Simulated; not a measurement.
## Nudged elastic band run: C₂H₇OSb

Input file:

```yaml
crystal:
  periodic: [false, false, false]
  atoms:
    - { symbol: C, position_ang: [-1.018334, 1.288244, -0.133129] }
    - { symbol: Sb, position_ang: [0.762457, 0.559081, -1.206101] }
    - { symbol: C, position_ang: [0.982185, -1.169767, 0.203379] }
    - { symbol: O, position_ang: [1.142805, -0.725476, 1.528703] }
    - { symbol: H, position_ang: [-1.741333, 0.477599, 0.039119] }
    - { symbol: H, position_ang: [-0.699144, 1.716823, 0.829179] }
    - { symbol: H, position_ang: [-1.502027, 2.08247, -0.719518] }
    - { symbol: H, position_ang: [-0.169514, -0.342844, -2.354995] }
    - { symbol: H, position_ang: [0.118586, -1.849498, 0.076565] }
    - { symbol: H, position_ang: [1.8922, -1.720831, -0.077288] }
    - { symbol: H, position_ang: [0.29742, -0.372801, 1.834684] }
basis:
  gaussian: { orbitals: def2-SVP }
hamiltonian:
  xc: b3lyp
neb:
  order_check: false
  images: 9
  f_tol: 0.03
  max_iterations: 60
  final_atoms:
    - { symbol: C, position_ang: [-0.96024444, 1.33714863, -0.0715208] }
    - { symbol: Sb, position_ang: [0.89224059, 0.66067719, -1.05519709] }
    - { symbol: C, position_ang: [0.9229208, -1.2265952, 0.15258948] }
    - { symbol: O, position_ang: [0.96286796, -0.94608054, 1.53089959] }
    - { symbol: H, position_ang: [-0.72063557, 1.65232662, 0.95545066] }
    - { symbol: H, position_ang: [-1.36565691, 2.204404, -0.61211717] }
    - { symbol: H, position_ang: [-1.7171078, 0.53938575, -0.05225911] }
    - { symbol: H, position_ang: [0.04406431, -0.06292088, -2.3814079] }
    - { symbol: H, position_ang: [0.05938432, -1.85413397, -0.13686556] }
    - { symbol: H, position_ang: [1.84188768, -1.77507143, -0.1018164] }
    - { symbol: H, position_ang: [0.10558006, -0.58614017, 1.7928423] }
  initial_path:
    images:
      - { positions_ang: [[-1.018334, 1.288244, -0.133129], [0.762457, 0.559081, -1.206101], [0.982185, -1.169767, 0.203379], [1.142805, -0.725476, 1.528703], [-1.741333, 0.477599, 0.039119], [-0.699144, 1.716823, 0.829179], [-1.502027, 2.08247, -0.719518], [-0.169514, -0.342844, -2.354995], [0.118586, -1.849498, 0.076565], [1.8922, -1.720831, -0.077288], [0.29742, -0.372801, 1.834684]] }
      - { positions_ang: [[-1.00762282, 1.28319838, -0.12598495], [0.79171852, 0.58949319, -1.14548154], [0.95111537, -1.17184029, 0.18905089], [1.16670136, -0.77909432, 1.52248617], [-1.65283632, 0.49670707, 0.17222461], [-0.75894415, 1.83817254, 0.71151696], [-1.55419375, 1.90659906, -0.76209439], [-0.09382381, -0.26840684, -2.35140395], [0.0653444, -1.80643576, 0.08052237], [1.83437405, -1.74949225, -0.12055626], [0.32346813, -0.39590079, 1.85031808]] }
      - { positions_ang: [[-0.99691163, 1.27815276, -0.11884091], [0.82098004, 0.61990538, -1.08486207], [0.92004575, -1.17391357, 0.17472279], [1.19059773, -0.83271263, 1.51626934], [-1.56433964, 0.51581514, 0.30533023], [-0.81874431, 1.95952208, 0.59385492], [-1.60636049, 1.73072812, -0.80467078], [-0.01813362, -0.19396968, -2.34781289], [0.0121028, -1.76337351, 0.08447974], [1.77654811, -1.7781535, -0.16382452], [0.34951627, -0.41900058, 1.86595216]] }
      - { positions_ang: [[-0.98620045, 1.27310714, -0.11169686], [0.85024156, 0.65031757, -1.02424261], [0.88897612, -1.17598686, 0.16039468], [1.21449409, -0.88633095, 1.51005251], [-1.47584296, 0.53492322, 0.43843584], [-0.87854446, 2.08087162, 0.47619287], [-1.65852724, 1.55485718, -0.84724717], [0.05755657, -0.11953252, -2.34422184], [-0.0411388, -1.72031127, 0.08843711], [1.71872216, -1.80681475, -0.20709278], [0.3755644, -0.44210037, 1.88158624]] }
      - { positions_ang: [[-0.97548926, 1.26806151, -0.10455281], [0.87950308, 0.68072975, -0.96362315], [0.8579065, -1.17806014, 0.14606658], [1.23839046, -0.93994927, 1.50383569], [-1.38734627, 0.55403129, 0.57154145], [-0.93834462, 2.20222116, 0.35853083], [-1.71069398, 1.37898624, -0.88982357], [0.13324676, -0.04509536, -2.34063079], [-0.0943804, -1.67724902, 0.09239448], [1.66089621, -1.835476, -0.25036104], [0.40161253, -0.46520016, 1.89722032]] }
      - { positions_ang: [[-0.96477808, 1.26301589, -0.09740877], [0.90876461, 0.71114194, -0.90300368], [0.82683687, -1.18013343, 0.13173847], [1.26228682, -0.99356759, 1.49761886], [-1.29884959, 0.57313936, 0.70464707], [-0.99814477, 2.3235707, 0.24086879], [-1.76286073, 1.2031153, -0.93239996], [0.20893695, 0.0293418, -2.33703973], [-0.147622, -1.63418678, 0.09635185], [1.60307026, -1.86413725, -0.2936293], [0.42766066, -0.48829995, 1.9128544]] }
      - { positions_ang: [[-0.96387135, 1.27784244, -0.09223117], [0.9054598, 0.70104899, -0.93344236], [0.84605366, -1.18942578, 0.13590867], [1.20240305, -0.98407018, 1.504275], [-1.18320679, 0.78897681, 0.75480779], [-1.0716472, 2.29973736, 0.0702716], [-1.75371015, 1.07036939, -0.75637179], [0.17596242, 0.01088927, -2.34591337], [-0.10622074, -1.67817621, 0.04970837], [1.65083375, -1.84632409, -0.25526672], [0.36324454, -0.50786799, 1.88885198]] }
      - { positions_ang: [[-0.96296462, 1.29266899, -0.08705358], [0.902155, 0.69095604, -0.96388105], [0.86527044, -1.19871814, 0.14007887], [1.14251927, -0.97457277, 1.51093115], [-1.06756398, 1.00481426, 0.8049685], [-1.14514962, 2.27590402, -0.10032559], [-1.74455956, 0.93762348, -0.58034362], [0.14298789, -0.00756327, -2.354787], [-0.06481947, -1.72216565, 0.00306489], [1.69859723, -1.82851093, -0.21690414], [0.29882842, -0.52743604, 1.86484956]] }
      - { positions_ang: [[-0.9620579, 1.30749553, -0.08187598], [0.8988502, 0.68086309, -0.99431973], [0.88448723, -1.20801049, 0.14424908], [1.0826355, -0.96507536, 1.5175873], [-0.95192118, 1.22065171, 0.85512922], [-1.21865205, 2.25207068, -0.27092279], [-1.73540897, 0.80487757, -0.40431545], [0.11001336, -0.0260158, -2.36366063], [-0.02341821, -1.76615509, -0.0435786], [1.74636071, -1.81069776, -0.17854156], [0.2344123, -0.54700408, 1.84084714]] }
      - { positions_ang: [[-0.96115117, 1.32232208, -0.07669839], [0.89554539, 0.67077014, -1.02475841], [0.90370402, -1.21730284, 0.14841928], [1.02275173, -0.95557795, 1.52424345], [-0.83627838, 1.43648916, 0.90528994], [-1.29215448, 2.22823734, -0.44151998], [-1.72625839, 0.67213166, -0.22828728], [0.07703883, -0.04446834, -2.37253427], [0.01798306, -1.81014453, -0.09022208], [1.7941242, -1.7928846, -0.14017898], [0.16999618, -0.56657212, 1.81684472]] }
      - { positions_ang: [[-0.96024444, 1.33714863, -0.0715208], [0.89224059, 0.66067719, -1.05519709], [0.9229208, -1.2265952, 0.15258948], [0.96286796, -0.94608054, 1.53089959], [-0.72063557, 1.65232662, 0.95545066], [-1.36565691, 2.204404, -0.61211717], [-1.7171078, 0.53938575, -0.05225911], [0.04406431, -0.06292088, -2.3814079], [0.05938432, -1.85413397, -0.13686556], [1.84188768, -1.77507143, -0.1018164], [0.10558006, -0.58614017, 1.7928423]] }
```

Launched with:

```bash
$ dft run input.yaml --threads 2 --pin off --max-ram 3072MiB --backend cpu --events-out ev --progress --plain --runs-dir out
```

Output, in part (warnings, iteration lines, the closing report on the highest movable image, with atoms numbered from 0):

```
NEB end point (image 0): max|allowed force component| = 1.327e-2 eV/Å (the criterion of neb.relax_end_points is 1.000e-2)
NEB end point (image 10): max|allowed force component| = 4.499e-3 eV/Å (the criterion of neb.relax_end_points is 1.000e-2)
NEB iter   1: max|band force component| = 8.407e0 eV/Å  barrier→ = 1.2667 eV  barrier← = 1.2668 eV  Δτ_max = 0.2000 Å  (302 SCF iters)
NEB iter   2: max|band force component| = 1.475e0 eV/Å  barrier→ = 0.1460 eV  barrier← = 0.1460 eV  Δτ_max = 0.2000 Å  (255 SCF iters)
NEB iter   3: max|band force component| = 2.847e0 eV/Å  barrier→ = 0.4047 eV  barrier← = 0.4048 eV  Δτ_max = 0.1019 Å  (254 SCF iters)
NEB iter   4: max|band force component| = 4.789e-1 eV/Å  barrier→ = 0.0561 eV  barrier← = 0.0562 eV  CI = image 5  Δτ_max = 0.0700 Å  (251 SCF iters)
NEB iter   5: max|band force component| = 3.560e-1 eV/Å  barrier→ = 0.0456 eV  barrier← = 0.0456 eV  CI = image 5  Δτ_max = 0.0688 Å  (259 SCF iters)
NEB iter   6: max|band force component| = 1.864e-1 eV/Å  barrier→ = 0.0425 eV  barrier← = 0.0425 eV  CI = image 5  Δτ_max = 0.0455 Å  (242 SCF iters)
NEB iter   7: max|band force component| = 6.783e-2 eV/Å  barrier→ = 0.0414 eV  barrier← = 0.0415 eV  CI = image 5  Δτ_max = 0.0203 Å  (244 SCF iters)
NEB iter   8: max|band force component| = 3.525e-2 eV/Å  barrier→ = 0.0409 eV  barrier← = 0.0409 eV  CI = image 5  Δτ_max = 0.0455 Å  (221 SCF iters)
NEB iter   9: max|band force component| = 6.061e-2 eV/Å  barrier→ = 0.0401 eV  barrier← = 0.0402 eV  CI = image 5  Δτ_max = 0.0228 Å  (230 SCF iters)
NEB iter  10: max|band force component| = 5.287e-2 eV/Å  barrier→ = 0.0398 eV  barrier← = 0.0399 eV  CI = image 5  Δτ_max = 0.0228 Å  (251 SCF iters)
NEB iter  11: max|band force component| = 5.625e-2 eV/Å  barrier→ = 0.0396 eV  barrier← = 0.0397 eV  CI = image 5  Δτ_max = 0.0114 Å  (254 SCF iters)
NEB iter  12: max|band force component| = 4.317e-2 eV/Å  barrier→ = 0.0396 eV  barrier← = 0.0396 eV  CI = image 5  Δτ_max = 0.0114 Å  (226 SCF iters)
NEB iter  13: max|band force component| = 2.200e-2 eV/Å  barrier→ = 0.0395 eV  barrier← = 0.0396 eV  CI = image 5  Δτ_max = 0.0000 Å  (455 SCF iters)
Total energy: -10770.92914240 eV, -395.8243451852 hartree
Atom 0 at    -1.014476     1.352018    -0.096654 Å, force    -0.005797     0.006196    -0.004717 eV/Å
Atom 1 at     0.873466     0.675852    -1.030074 Å, force    -0.002429    -0.001793     0.000279 eV/Å
Atom 2 at     0.934026    -1.222711     0.159736 Å, force    -0.000828     0.000971    -0.012085 eV/Å
Atom 3 at     1.085060    -0.971866     1.534792 Å, force     0.002771    -0.001153     0.012058 eV/Å
Atom 4 at    -1.252891     0.728778     0.779274 Å, force     0.001712     0.001124     0.000967 eV/Å
Atom 5 at    -0.907018     2.394761     0.232752 Å, force     0.001433    -0.002176     0.003336 eV/Å
Atom 6 at    -1.842376     1.283204    -0.815064 Å, force     0.002797    -0.002729     0.000526 eV/Å
Atom 7 at     0.077039    -0.081907    -2.368405 Å, force     0.000243    -0.000163     0.000136 eV/Å
Atom 8 at     0.036246    -1.823889    -0.075995 Å, force    -0.002072     0.002275     0.004224 eV/Å
Atom 9 at     1.817328    -1.787075    -0.174164 Å, force     0.001499     0.000626     0.004229 eV/Å
Atom 10 at     0.258898    -0.604165     1.874400 Å, force     0.000671    -0.003178    -0.008953 eV/Å
Dipole moment:    -0.301841     0.016500    -0.008924 e Å
```

It converged. A vibrational analysis at the climbing image gives one clearly imaginary mode, 130i cm⁻¹: a first-order saddle point.

Final band (atoms are numbered from 1 in the order of the input):

| image | path coordinate (Å) | energy (eV) | dihedral H5–C1–Sb2–C3 (°) |
| --- | --- | --- | --- |
| 0 | 0.00 | 0.000 | -49 |
| 1 | 0.35 | 0.004 | -37 |
| 2 | 0.70 | 0.013 | -25 |
| 3 | 1.04 | 0.025 | -13 |
| 4 | 1.39 | 0.035 | -1 |
| 5 | 1.74 | 0.040 | 12 |
| 6 | 2.11 | 0.035 | 25 |
| 7 | 2.47 | 0.024 | 38 |
| 8 | 2.84 | 0.012 | 50 |
| 9 | 3.21 | 0.003 | 62 |
| 10 | 3.58 | 0.000 | 73 |

Run time: 3.5 min on 2 threads of Intel(R) Xeon(R) 6975P-C (Granite Rapids), on a shared host, peak memory 0.27 GiB.
